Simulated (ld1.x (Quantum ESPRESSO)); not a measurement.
# Building the PAW potential for Sc (Z = 21) (revPBE, scalar-relativistic).

Input for ld1.x (Quantum ESPRESSO) 7.5:

```
&input
   title='Sc', zed=21., rel=1, dft='REVPBE', iswitch=3,
   config='[Ar] 3d1 4s2 4p0',
   nld=3, rlderiv=2.70, eminld=-4.0, emaxld=5.0, deld=0.02
 /
 &inputp
   pseudotype=3, lpaw=.true., tm=.true., lloc=-1, rcloc=2.40,
   nlcc=.true.,
   which_augfun='PSQ', rmatch_augfun=1.35,
   file_pseudopw='Sc.UPF', file_wfcaegen='ae.wfc', file_wfcncgen='nc.wfc', file_beta='beta', file_chi='chi', file_wfcusgen='us.wfc'
 /
6
4S  1  0   2.00   0.00  1.85  2.50  0.0
4S  1  0   0.00   0.40  1.85  2.50  0.0
3P  2  1   6.00   0.00  2.05  2.20  0.0
4P  3  1   0.00   0.00  2.05  2.20  0.0
3D  3  2   1.00   0.00  1.40  1.50  0.0
3D  3  2   0.00   0.60  1.40  1.50  0.0
 &test
   configts(1)='3p6 3d1 4s2 4p0'
 /
```

Command:

```bash
ld1.x < Sc.in > Sc.out
```

Resulting log (shortened: banner, matrices, multipoles, cross overlaps and the repeated all-electron block are left out):

```
[... start of the log left out ...]
      Wfc-us  3P rcutus= 2.183  Estimated cut-off energy=    18.04 Ry
      Wfc-us  4P rcutus= 2.183  Estimated cut-off energy=    34.22 Ry
      Wfc-us  3D rcutus= 1.500  Estimated cut-off energy=    50.16 Ry
      Wfc-us  3D rcutus= 1.500  Estimated cut-off energy=    53.59 Ry

     Required augmentation: PSQ   radius:    1.350000

     Q pseudized with Bessel functions
     Expected ecutrho=     223.5448 due to l1=  2   l2=  2

     Estimated PAW energy = -125.285397 Ryd

     ------------------- End of pseudopotential generation -------------------

     Computing logarithmic derivative in   2.71624

       Warning: n=1, l=0 expected 0 nodes, found 1
       Setting wfc to zero for this iteration
       (This warning will only be printed once per wavefunction)

       Zero norm: self consistency problem; state:  3 (l=  0, j=0.0)

       Warning: n=2, l=1 expected 0 nodes, found 1
       Setting wfc to zero for this iteration
       (This warning will only be printed once per wavefunction)

       Zero norm: self consistency problem; state:  1 (l=  1, j=0.0)

 %%%%%%%%%%%%%%%%%%%%%%%%%%%%%%%%%%%%%%%%%%%%%%%%%%%%%%%%%%%%%%%%%%%%%%%%%%%%%%
     Error in routine new_paw_hamiltonian (1):
     negative rho
 %%%%%%%%%%%%%%%%%%%%%%%%%%%%%%%%%%%%%%%%%%%%%%%%%%%%%%%%%%%%%%%%%%%%%%%%%%%%%%

     stopping ...
```

The run stopped because the pseudo-density turned negative during the self-consistent test, most likely because a state had been found with a wrong node count and its wave set to zero before.

The run took about 0.48 s on one core of a shared server CPU.
